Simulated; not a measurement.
Results of a calculation; reference values are marked as such.
Trend from Rf to Hs: ionisation energy by Delta-SCF between NIST ground configurations, and size. Level of theory: scalar-relativistic Kohn-Sham, r2SCAN, spin-polarised, spherical densities, finite nucleus; open shells are filled with parallel spins first (spin-orbit coupling, left out, can overturn this in heavy ions); meta-GGA in the generalised Kohn-Sham scheme; Fermi nuclear charge, rms radius of each element as measured or else 0.836 A^(1/3) + 0.57 fm (a radial shooting solver on a logarithmic mesh with Libxc functionals).

| species | configuration | IE (eV) | NIST (eV) | kind | -e(HOMO) (eV) | r at 0.001 e/bohr^3 (bohr) |
|---|---|---|---|---|---|---|
| Rf | [Rn] 5f14 6d2 7s2 | 5.970 | 6.02 | theory | 2.540 (6d) | 4.98 |
| Db | [Rn] 5f14 6d3 7s2 | 7.342 | 6.8 | theory | 3.619 (6d) | 4.89 |
| Sg | [Rn] 5f14 6d4 7s2 | 8.654 | 7.8 | semi-emp. | 4.674 (6d) | 4.78 |
| Bh | [Rn] 5f14 6d5 7s2 | 9.915 | 7.7 | semi-emp. | 5.704 (6d) | 4.69 |
| Hs | [Rn] 5f14 6d6 7s2 | 7.530 | 7.6 | semi-emp. | 3.533 (6d) | 4.61 |

Reference values: NIST Atomic Spectra Database (exp. = measured, semi-emp. = semi-empirical, theory = theoretical value adopted there). Open shells are spherical and high-spin; term and fine-structure splittings are not resolved. Spin-orbit splitting is averaged out at the scalar-relativistic level.

Time and hardware: 10 timed runs behind this needed 0.36 to 0.38 s of wall time each (median 0.37 s), on one thread (processor not recorded).
